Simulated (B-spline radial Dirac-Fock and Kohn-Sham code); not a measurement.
Binding energies of Db¹⁰⁰⁺ at several levels of theory

System: dubnium as Db¹⁰⁰⁺ in the configuration 1s2 2s2 2p1 (predicted ground configuration).

The density-functional columns are spherical, spin-unpolarised Dirac-Kohn-Sham results without Breit or QED terms: −ε is minus the orbital energy of the initial state and ΔSCF the difference of two total energies. The reference in the last column comes from relaxed Dirac-Fock hole states (ΔSCF) with Breit and QED corrections and a finite nucleus. All numbers are from a radial B-spline solver, in eV; a selection of levels is shown. For the 1s level of heavy atoms much of the gap between ΔSCF and the reference is the Breit and QED part, -1026.9 eV here; for other levels the error of the functional can be larger.

| level | LDA −ε | LDA ΔSCF | Dirac-Fock |
| --- | --- | --- | --- |
| K (1s) | 176027.8 | 177098.5 | 176036.8 |
| L1 (2s) | 44815.5 | 45077.0 | 44901.7 |
| L2,3 (2p) | 38965.1 | 39239.8 | 39168.1 |

Values without a named source are computed, but for edge energies of neutral atoms, which are taken from tables.
